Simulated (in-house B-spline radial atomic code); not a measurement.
Whole-atom quantities along the 5-electron series, configuration [He] 2s2 2p1. Computed with a radial B-spline atomic code at the basis-set limit: non-relativistic Hartree-Fock, average of the configuration, point nuclei.

For ions that NIST doesn't list, the configuration is carried over from the isoelectronic series.

This level leaves out relativity, spin-orbit splitting included, which matters for heavy ions.

```json
{"ion": "Cn107+", "Z": "112", "E/Z² (Eh)": "-1.3543", "Σ<r²> (bohr²)": "0.0098981", "n(0)/Z³ (bohr⁻³)": "0.70865", "Lamb diamagnetic shielding (ppm)": "5425.7", "repulsion over attraction": "0.0075372"}
{"ion": "Fl109+", "Z": "114", "E/Z² (Eh)": "-1.3547", "Σ<r²> (bohr²)": "0.0095481", "n(0)/Z³ (bohr⁻³)": "0.70878", "Lamb diamagnetic shielding (ppm)": "5523.33", "repulsion over attraction": "0.0074057"}
{"ion": "Mc110+", "Z": "115", "E/Z² (Eh)": "-1.3548", "Σ<r²> (bohr²)": "0.00938", "n(0)/Z³ (bohr⁻³)": "0.70885", "Lamb diamagnetic shielding (ppm)": "5572.14", "repulsion over attraction": "0.0073417"}
{"ion": "Lv111+", "Z": "116", "E/Z² (Eh)": "-1.355", "Σ<r²> (bohr²)": "0.0092163", "n(0)/Z³ (bohr⁻³)": "0.70891", "Lamb diamagnetic shielding (ppm)": "5620.96", "repulsion over attraction": "0.0072787"}
{"ion": "Ts112+", "Z": "117", "E/Z² (Eh)": "-1.3552", "Σ<r²> (bohr²)": "0.0090568", "n(0)/Z³ (bohr⁻³)": "0.70897", "Lamb diamagnetic shielding (ppm)": "5669.77", "repulsion over attraction": "0.0072168"}
{"ion": "Og113+", "Z": "118", "E/Z² (Eh)": "-1.3553", "Σ<r²> (bohr²)": "0.0089015", "n(0)/Z³ (bohr⁻³)": "0.70903", "Lamb diamagnetic shielding (ppm)": "5718.58", "repulsion over attraction": "0.007156"}
```

(1) With what power of Z does the column «Σ<r²> (bohr²)» change over this range?

## Answers

(1) A fit of the logarithm of its size against log Z from Z = 112 to 118 has slope -2.03. Unscreened non-relativistic hydrogenic orbitals would give -2.

Timing: 6 timed runs behind this took 0.02 to 0.07 s of wall time each (median 0.03 s), on one thread (processor not recorded).
